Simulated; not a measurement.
Q: These are the eigenvalues of the occupied orbitals of an atom or ion with whole-number occupations (hartree). Method: scalar-relativistic Kohn-Sham, LDA (Slater exchange, Perdew-Wang correlation), spin-unpolarised, spherical densities, finite nucleus; Fermi nuclear charge, rms radius of each element as measured or else 0.836 A^(1/3) + 0.57 fm; computed with a radial shooting solver on a logarithmic mesh with Libxc functionals.

1s: -5791.416
2s: -1139.894
2p: -899.1596
3s: -300.3390
3p: -235.2867
3d: -189.2576
4s: -83.41940
4p: -62.28474
4d: -44.75350
4f: -27.47734
5s: -21.45338
5p: -14.55560
5d: -8.40926
6s: -4.93751
6p: -3.24038
5f: -2.78181

Which element is it, and in what charge state? The configuration may be excited.

A: Z = 104, rutherfordium, charge +5: Rf5+ in [Rn] 5f13. The list shows which subshells hold electrons but not how many an open one holds; the 1s level, -5791.4 hartree, gives Z - s = 107.6 by -(Z - s)^2/2, which with screening and relativity narrows Z to a few neighbours, and the depths of the outer levels then fix element, charge and occupations together.

Cost: the run behind this took 0.22 s (wall time) on one thread (processor not recorded).
